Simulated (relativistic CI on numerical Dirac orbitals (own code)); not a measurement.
What each ingredient does to the levels of At⁸⁴⁺

Base calculation: Dirac-Coulomb-Breit CI, KLI orbitals optimised for each configuration, QED by a radiative potential.

CI space: 1s, 2s, 2p, 3s, 3p, 3d, 4s, 4p, 4d, 4f, 5s, 5p, 5d, 5f, 5g, 6s, 6p, 6d. Levels of other configurations are missing.

Variants: (1) QED terms removed; (2) non-relativistic limit. Shifts of the energy above 1s 2S_1/2, in eV, for the lowest level and the first level of each name with at least 55 % of one term (blank where a level changes its place among those of its configuration and J or its character, or is not in the variant):

| Level | Base | Δ(1) | Δ(2) |
| --- | --- | --- | --- |
| 1s 2S_1/2 | 0 | 0 | 0 |
| 2p 2P°_1/2 | 81565 | +194 | -7850 |
| 2s 2S_1/2 | 81611 | +163 | -7894 |
| 2p 2P°_3/2 | 84698 | +193 | -10983 |
| 3p 2P°_1/2 | 97663 | +199 | -10295 |
| 3s 2S_1/2 | 97677 | +190 | -10308 |
| 3d 2D_3/2 | 98595 | +201 | -11227 |
| 3p 2P°_3/2 | 98598 | +198 | -11229 |
| 3d 2D_5/2 | 98846 | +200 | -11478 |
| 4p 2P°_1/2 | 103160 | +200 | -11013 |
| 4s 2S_1/2 | 103165 | +196 | -11018 |
| 4d 2D_3/2 | 103549 | +201 | -11402 |
| 4p 2P°_3/2 | 103550 | +200 | -11403 |
| 4f 2F°_5/2 | 103655 | +201 | -11508 |

Cost: 3 timed runs behind this took 0.22 to 1.3 s of wall time each, on one thread (processor not recorded).
